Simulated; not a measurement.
Reactions of CH5BSiTe, SMILES `[TeH][SiH]1BC1`.

Gas-phase electronic energies from the program, PBE0-D4/def2-TZVP geometries. CCSD(T)/CBS adds triple-zeta CCSD(T) − MP2 to the extrapolated MP2 energy (def2 sets, frozen cores). This one scheme is used for every species, atoms too. For atomizations the MP2-based limit and the directly extrapolated one differ by several kJ/mol either way, and by 10 to 25 for some Ge, Se and Sn compounds, so smaller differences from it don't rank the levels. Functionals use def2-TZVPP. No spin–orbit coupling; open shells (•) take unrestricted orbitals. Spin–orbit coupling would lower the free atoms: a little for B, C, Si; strongly for Te. Elements past krypton have def2 core potentials. For Br, Te outer-core shells are correlated without core-valence functions, so the limit isn't a true one: a few kJ/mol of doubt a bond, and 10 to 20 or more in all where bonds break to atoms. Scalar relativity is left out up to krypton. Each species was taken in one conformer, which may not be the lowest.

| reaction | ωB97X-V (kJ/mol) |
| --- | --- |
| `[TeH][SiH]1BC1` + `OB(O)Br` → `OB(O)[TeH]` + `Br[SiH]1BC1` | 7 |
| `[TeH][SiH]1BC1` + H–F → `F[SiH]1BC1` + H₂Te | -63 |
| `[TeH][SiH]1BC1` + HBr → `Br[SiH]1BC1` + H₂Te | -39 |
| `[TeH][SiH]1BC1` → B• + C• + 5 H• + Si• + Te• | 2873 |
| `[TeH][SiH]1BC1` + `O[Si](F)([SiH3])Cl` → `[SiH3][SiH]1BC1` + `O[Si](F)(Cl)[TeH]` | -1 |
| `[TeH][SiH]1BC1` + HCl → `Cl[SiH]1BC1` + H₂Te | -41 |
| `[TeH][SiH]1BC1` + ethane → `CC[TeH]` + `B1C[SiH2]1` | 101 |
| `[TeH][SiH]1BC1` + `FC1CO1` → `FC1([TeH])CO1` + `B1C[SiH2]1` | 109 |
| `[TeH][SiH]1BC1` + `C1[O][AlH][SiH2]1` → `B1C[SiH2]1` + `[TeH]C1[O][AlH][SiH2]1` | 89 |
| `[TeH][SiH]1BC1` + `O[SiH2][SiH3]` → `O[SiH]([SiH3])[TeH]` + `B1C[SiH2]1` | -10 |

**Question.** Give the CCSD(T)/CBS values in the same order. (Estimate.)

**Answer.** The calculation gave: 7, -48, -34, 2865, -1, -32, 100, 112, 85, -11 kJ/mol.

Largest T1 diagnostic: 0.016, for `C1[O][AlH][SiH2]1`.

Wall-clock times of runs on species here (2 to 11 atoms): PBE0-D4/def2-TZVPP single point (22 runs), 0.15 to 7.5 s each on 2 to 4 threads; wB97X-V/def2-TZVPP single point (22 runs), 0.4 to 20 s each on 2 to 4 threads; CCSD(T)/def2-TZVPP single point (22 runs), 0.25 s to 6.4 min each on 2 to 4 threads, plus one NVIDIA H100 GPU for one of the runs; PBE0-D4/def2-TZVP vibrational analysis (21 runs), 1.2 s to 4.9 min each on 2 to 4 threads. They ran on various AMD EPYC, Arm Neoverse and Intel Xeon processors (where recorded). Some hosts and some GPUs were shared, so the times are rough. The program was a development build.
